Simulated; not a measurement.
A nudged elastic band was laid between two geometries of CH2OSeSi (6 atoms, charge 0, multiplicity 1).

Theory: UKS PBE-D4/def2-SVP.

| Quantity | Value |
| --- | --- |
| movable images | 5 |
| climbing image | yes |
| spring | 5.0 eV/Å² |
| optimiser | quadratic models (default) |
| start path | through a guess of the saddle point |
| force threshold | 0.05 eV/Å |
| iteration limit | 60 |
| end points | relaxed |

Initial state:

```xyz
6
Properties=species:S:1:pos:R:3
O 0.489 -2.124 0.684
C 0.121 -1.080 0.259
Si 0.076 0.744 -0.100
Se -1.587 -0.559 -0.932
H 1.136 1.291 -1.013
H -0.192 1.665 1.056
```

Final state:

```xyz
6
Properties=species:S:1:pos:R:3
O 0.473 -2.222 0.918
C 0.287 -1.084 0.825
Si 0.431 0.779 0.514
Se -0.814 0.539 -1.478
H 0.364 0.864 -2.325
H -0.699 1.060 1.500
```

**Question.** Which bonds break or form, and what moves?

**Answer.** Bonds broken: C2–Se4, Si3–H5. Bonds formed: Se4–H5.

**Question.** What energy profile does the band end with?

**Answer.** The run converged. The highest image is number 3 of 0 to 6, 1.46 eV above the first end and 1.29 eV above the last; the last end lies 0.18 eV above the first. A vibrational analysis at the climbing image gives one clearly imaginary mode, 645i cm⁻¹: a first-order saddle point. The orbitals stay closed-shell, which can raise the energy where a bond breaks towards radicals; this wasn't checked here.

```csv
image,path coordinate (Å),energy (eV),C2–Se4 (Å),Si3–H5 (Å),Se4–H5 (Å)
0,0.00,0.00,2.15,1.50,3.29
1,0.53,0.30,1.99,1.48,2.93
2,1.06,1.04,1.91,1.49,2.44
3,1.60,1.46,2.02,1.60,1.88
4,2.20,1.21,2.39,2.04,1.52
5,2.81,0.48,2.66,2.49,1.47
6,3.42,0.18,3.03,2.84,1.49
```

**Question.** What is the geometry of the highest image?

**Answer.** 
```xyz
6
Properties=species:S:1:pos:R:3
O 0.251 -2.019 0.771
C 0.164 -0.973 0.206
Si 0.680 0.883 0.316
Se -0.967 -0.404 -1.368
H 0.290 0.993 -1.232
H -0.376 1.457 1.260
```

**Question.** What are the harmonic wavenumbers there?

**Answer.** 645i, 270, 282, 364, 491, 514, 582, 706, 782, 1719, 1858, 2030 cm⁻¹.

Time of the run: 110 s on 2 threads of Intel(R) Xeon(R) CPU @ 2.60GHz (Ice Lake), on a shared host, peak memory 0.22 GiB.
